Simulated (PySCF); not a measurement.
# Ionisation energy of Db⁶⁰⁺ by level of theory

Db⁶⁰⁺ [Kr] 4d9 (2D) → Db⁶¹⁺ [Kr] 4d8 (3F), as a difference of total energies. Computed with PySCF 2.14 in an even-tempered Gaussian basis (18 s from 9.2 bohr⁻², ratio 2.5; 14 p from 12 bohr⁻², ratio 2.5; 8 d from 12 bohr⁻², ratio 2.5; 4 f from 57 bohr⁻², ratio 2.7; 3 g from 86 bohr⁻², ratio 2.7), with scalar relativity by spin-free X2C-1e. Correlated levels: outer shells: [Ar] 3d10 frozen; virtual orbitals above 40 to 60 times the deepest correlated orbital energy dropped. The calculations carry no spin-orbit coupling.

```tsv
method	ionisation energy (eV)
UHF	4101.9
LDA	4103.5
r2SCAN	4103.1
MP2 (outer shells)	4102.5
SCS-MP2 (outer shells)	4102.4
```

Q: Estimate what PBE gives.

A: 4103.2 eV, closest to r2SCAN among the rows shown.

Q: Estimate what PBE0 gives.

A: 4103.5 eV, closest to LDA among the rows shown.

Spin-orbit coupling is strong in these open shells (close to jj coupling). The scalar numbers leave it out and a first-order estimate fails, so it can dominate the gap to the real levels.

Breit and QED terms and the two-electron picture change are absent.

For comparison: 4057 ± 10 eV (theoretical estimate listed by NIST; NIST Atomic Spectra Database, ionization energies).
